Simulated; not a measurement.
Reactions of `[SiH3]CC1C[SiH2]1`.

Calculated with an electronic-structure code (gas phase, PBE0-D4/def2-TZVP geometries, no zero-point term in ΔE). CCSD(T)/CBS is the MP2 limit (def2-TZVPP, def2-QZVPP) plus CCSD(T) − MP2 in def2-TZVPP, frozen cores. This one scheme is used for every species. DFT in def2-TZVPP. For As, Ga, Ge, Mg outer-core shells are correlated without core-valence functions, which leaves a few kJ/mol of doubt a bond. Scalar relativity is left out up to krypton. One conformer a species, not always the lowest.

```json
{"reaction": "`[SiH3]CC1C[SiH2]1` + `[OH][Mg][O][SiH3]` → `[SiH3][O][Mg][O][SiH3]` + `CC1C[SiH2]1`", "r2SCAN-D4 (kJ/mol)": "-127", "B2PLYP (kJ/mol)": "-135", "CCSD(T)/CBS(def2) (kJ/mol)": "-132"}
{"reaction": "`[SiH3]CC1C[SiH2]1` + CH₃NH₂ → `CNC1C[SiH2]1` + `C[SiH3]`", "r2SCAN-D4 (kJ/mol)": "7", "B2PLYP (kJ/mol)": "7", "CCSD(T)/CBS(def2) (kJ/mol)": "12"}
{"reaction": "`[SiH3]CC1C[SiH2]1` + `[NH2][GeH3]` → `[SiH3][NH][GeH3]` + `CC1C[SiH2]1`", "r2SCAN-D4 (kJ/mol)": "-60", "B2PLYP (kJ/mol)": "-66", "CCSD(T)/CBS(def2) (kJ/mol)": "-63"}
{"reaction": "`[SiH3]CC1C[SiH2]1` + `BO[SiH2]S` → `BO[SiH2]S[SiH3]` + `CC1C[SiH2]1`", "r2SCAN-D4 (kJ/mol)": "-73", "B2PLYP (kJ/mol)": "-68", "CCSD(T)/CBS(def2) (kJ/mol)": "-71"}
{"reaction": "`[SiH3]CC1C[SiH2]1` + `[OH][GaH2]` → `[OH][GaH][CH2][SiH3]` + `C1C[SiH2]1`", "r2SCAN-D4 (kJ/mol)": "-52", "B2PLYP (kJ/mol)": "-53", "CCSD(T)/CBS(def2) (kJ/mol)": "-56"}
{"reaction": "`[SiH3]CC1C[SiH2]1` + NH₃ → `NC1C[SiH2]1` + `C[SiH3]`", "r2SCAN-D4 (kJ/mol)": "26", "B2PLYP (kJ/mol)": "23", "CCSD(T)/CBS(def2) (kJ/mol)": "31"}
{"reaction": "`[SiH3]CC1C[SiH2]1` + `OCS` → `OCS[SiH3]` + `CC1C[SiH2]1`", "r2SCAN-D4 (kJ/mol)": "-75", "B2PLYP (kJ/mol)": "-70", "CCSD(T)/CBS(def2) (kJ/mol)": "-69"}
{"reaction": "`[SiH3]CC1C[SiH2]1` + `FCCl` → `FC(Cl)C[SiH3]` + `C1C[SiH2]1`", "r2SCAN-D4 (kJ/mol)": "-24", "B2PLYP (kJ/mol)": "-23", "CCSD(T)/CBS(def2) (kJ/mol)": "-21"}
{"reaction": "`[SiH3]CC1C[SiH2]1` + `NC(O)(F)F` → `NC(F)(F)O[SiH3]` + `CC1C[SiH2]1`", "r2SCAN-D4 (kJ/mol)": "-91", "B2PLYP (kJ/mol)": "-97", "CCSD(T)/CBS(def2) (kJ/mol)": "-92"}
{"reaction": "`[SiH3]CC1C[SiH2]1` + `N[AsH2]` → `N[AsH][SiH3]` + `CC1C[SiH2]1`", "r2SCAN-D4 (kJ/mol)": "-36", "B2PLYP (kJ/mol)": "-34", "CCSD(T)/CBS(def2) (kJ/mol)": "-33"}
```

Largest T1 diagnostic: 0.015, for `[OH][GaH2]`.

Wall times of runs on species here (4 to 15 atoms): PBE0-D4/def2-TZVPP single point (24 runs), 0.46 to 6 s each on 2 to 4 threads; r2SCAN-D4/def2-TZVPP single point (24 runs), 1.4 to 9 s each on 2 to 4 threads; CCSD(T)/def2-QZVPP single point (3 runs), 4.3 to 20 s each on 2 to 4 threads, plus one NVIDIA H100 GPU for one of the runs; MP2/def2-QZVPP single point (20 runs), 4.9 to 55 s each on 2 to 4 threads; CCSD(T)/def2-TZVPP single point (24 runs), 1.6 s to 22 min each on 2 to 4 threads; PBE0-D4/def2-TZVP vibrational analysis (20 runs), 7.5 s to 6 min each on 2 to 4 threads. They ran on various AMD EPYC, Arm Neoverse and Intel Xeon processors (where recorded). Some hosts and some GPUs were shared with other jobs. The program was a development build.
